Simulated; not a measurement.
Calculated with an electronic-structure code (gas phase, PBE0-D4/def2-TZVP geometries, no zero-point term in ΔE). CBS: MP2 limit from def2 TZ/QZ plus the TZ coupled-cluster correction, frozen cores. DFT in def2-TZVPP. For Ga outer-core shells are correlated without core-valence functions, which leaves a few kJ/mol of doubt a bond. Scalar relativity is left out up to krypton. One conformer a species, not always the lowest.

Consider the formal exchange of groups at a Ga–N bond: `C=[N][GaH2]` + `[CH3][Al]([Cl])[O][SiH3]` → `[SiH3][O][Al]([Cl])[GaH2]` + `C=NC`.

| level | ΔE (kcal/mol) |
| --- | --- |
| PBE-D4 | 13.1 |
| r2SCAN-D4 | 16.7 |
| ωB97M-V | 15.6 |
| HF/def2-SVP | 14.0 |

Question: What does CCSD(T)/CBS give? (Best estimate.)

Answer: Computed: +15.4 kcal/mol. The listed levels differ from it by -2.3, 1.3, 0.2, -1.4 kcal/mol.

Largest T1 diagnostic among the species: 0.017.

In def2-TZVPP, CCSD(T) changes the Hartree–Fock value by +1.6 kcal/mol (the triples alone add +0.4 kcal/mol) and MP2 changes it by +4.1 kcal/mol. Leaving LDA and LC-ωPBE aside and taking each functional with its dispersion term where it has one, the values, not all of them listed here, spread over 4.0 kcal/mol, from revPBE-D4 to r2SCAN-D4. LDA lies +1.5 kcal/mol from PBE without D4.

CCSD(T)/CBS has its own doubt, a few kJ/mol and more with outer-core shells, so smaller differences from it don't rank the levels.

Wall times of runs on species here (7 to 11 atoms): revPBE-D4/def2-TZVPP single point (4 runs), 0.85 to 2.7 s each; PBE0-D4/def2-TZVP vibrational analysis (4 runs), 42 s to 3.7 min each. They ran on 2 to 4 threads of Intel Xeon 6975P-C or Intel Xeon Platinum 8559C (where recorded). Some hosts were shared with other jobs. The program was a development build.
